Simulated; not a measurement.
Reactions of C$_{2}$H$_{7}$FSi (`CC(F)[SiH3]`).

Calculated with an electronic-structure code (gas phase, PBE0-D4/def2-TZVP geometries, no zero-point term in ΔE). CCSD(T)/CBS adds triple-zeta CCSD(T) − MP2 to the extrapolated MP2 energy (def2 sets, frozen cores). This one scheme is used for every species. def2 core potentials past Kr. For Br, Ga, In outer-core shells are correlated without core-valence functions, which leaves a few kJ/mol of doubt a bond. Scalar relativity is left out up to krypton. Each species was taken in one conformer, which may not be the lowest. Close contacts that the SMILES don't draw, and that count in the energies: In···S 2.82 Å in `CS[SiH]([SiH3])[CH2][InH2]`; In···F 2.49 Å in `CC(F)[SiH2][CH2][InH2]`; Ga···F 2.17 Å in `FC([SiH3])[O][GaH][Br]`.

```csv
reaction,CCSD(T)/CBS(def2) (eV)
`CC(F)[SiH3]` + `NB(N)O` → `CC(F)[SiH2]N` + `NBO`,?
`CC(F)[SiH3]` + `OCS` → `[SiH3]OCS` + `CCF`,-1.17
`CC(F)[SiH3]` + silanol → `FC([SiH3])O[SiH3]` + CH₄,0.23
`CC(F)[SiH3]` + `N[SiH](Cl)Cl` → `[SiH3]N[SiH](Cl)Cl` + `CCF`,-0.83
`CC(F)[SiH3]` + `OCO` → `CC(F)OCO` + SiH₄,?
`CC(F)[SiH3]` + `[OH][In]([F])[SH]` → `[F][In]([SH])[O][SiH3]` + `CCF`,?
`CC(F)[SiH3]` + `CCl` → `CC([SiH3])CCl` + H–F,-0.69
`CC(F)[SiH3]` + `[OH][Ga]([F])[F]` → `[F][Ga]([F])[O][SiH3]` + `CCF`,-1.26
`CC(F)[SiH3]` + `CS[SiH]([SiH3])[CH2][InH2]` → `CC(F)[SiH2][CH2][InH2]` + `CS[SiH2][SiH3]`,0.07
`CC(F)[SiH3]` + `[OH][GaH][Br]` → `FC([SiH3])[O][GaH][Br]` + CH₄,0.19
```

Question: Fill in the missing values. (An estimate is asked.)

Answer: the program gave: `CC(F)[SiH3]` + `NB(N)O` → `CC(F)[SiH2]N` + `NBO`: +0.22 eV; `CC(F)[SiH3]` + `OCO` → `CC(F)OCO` + SiH₄: +0.02 eV; `CC(F)[SiH3]` + `[OH][In]([F])[SH]` → `[F][In]([SH])[O][SiH3]` + `CCF`: -1.30 eV.

Largest T1 diagnostic: 0.016, for `[OH][In]([F])[SH]`.

Wall-clock times of runs on species here (2 to 17 atoms): PBE0-D4/def2-TZVP relaxation (27 runs), 0.76 to 94 s each on 2 to 4 threads, plus one NVIDIA H100 GPU for 4 of the runs; PBE0-D4/def2-TZVP vibrational analysis (19 runs), 1.2 s to 4.4 min each on 2 to 4 threads, plus one NVIDIA H100 GPU for 2 of the runs. They ran on various AMD EPYC, Arm Neoverse and Intel Xeon processors (where recorded). Some hosts and some GPUs were shared with other jobs. The program was a development build.
